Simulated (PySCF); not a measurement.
Bonds: Co1-C2 1.889 Å, Co1-C5 1.784 Å, Co1-C7 1.801 Å, Co1-C9 1.800 Å, Co1-C11 1.799 Å, C2-C3 1.218 Å, C5-O6 1.136 Å, C7-O8 1.137 Å, C9-O10 1.136 Å, C11-O12 1.136 Å. C3 carries H4.

Geometry: PBE0-D3(BJ)/def2-SVP; GIAO shifts from PySCF 2.14.0 with density-fitted response routines, gas phase, non-relativistic, averaged over equivalent atoms.

At B3LYP/pcSseg-1 (pcSseg-2 on Co) (248 basis functions, 52 s wall time on 1 thread of an Intel Xeon 6975P-C, shared host):
```csv
atoms,δ (ppm)
C5/C7/C9/C11,217.3
C3,116.7
C2,75.3
H4,2.21
O6/O8/O10/O12,428.0
```

Referencing at the same level of theory: ¹³C (σ = 179.24 ppm), ¹H (σ = 31.38 ppm) vs TMS; ¹⁷O (σ = 334.04 ppm) against H2O.

Q: Predict the values at PBE/pcSseg-1 (pcSseg-2 on Co) on the same geometry.

A: 
```csv
atoms,δ at PBE/pcSseg-1 (pcSseg-2 on Co),change
C5/C7/C9/C11,203.8,-13.5
C3,110.3,-6.4
C2,72.6,-2.7
H4,2.31,+0.10
O6/O8/O10/O12,416.0,-12.0
```

Referencing at the same level of theory: ¹³C (σ = 180.03 ppm), ¹H (σ = 31.20 ppm) against TMS; H2O for ¹⁷O (σ = 334.63 ppm).

The largest change is at C5/C7/C9/C11 (carbon bonded to Co, O). Cost: 248 basis functions, 2.4 min wall time on 1 thread of an Intel Xeon 6975P-C, shared host. The order of the carbon signals is the same at both levels.

The averaged C atoms aren't alike in the static structure (σ from -55 to -32 ppm); the average presumes fast exchange among these sites. Unscaled 17O shifts of doubly bonded oxygen tend to come out too high, by tens of ppm or more. Experimental scales use liquid or dissolved standards, which lie at an offset from isolated H2O (liquid H2O: subtract about 36 ppm).
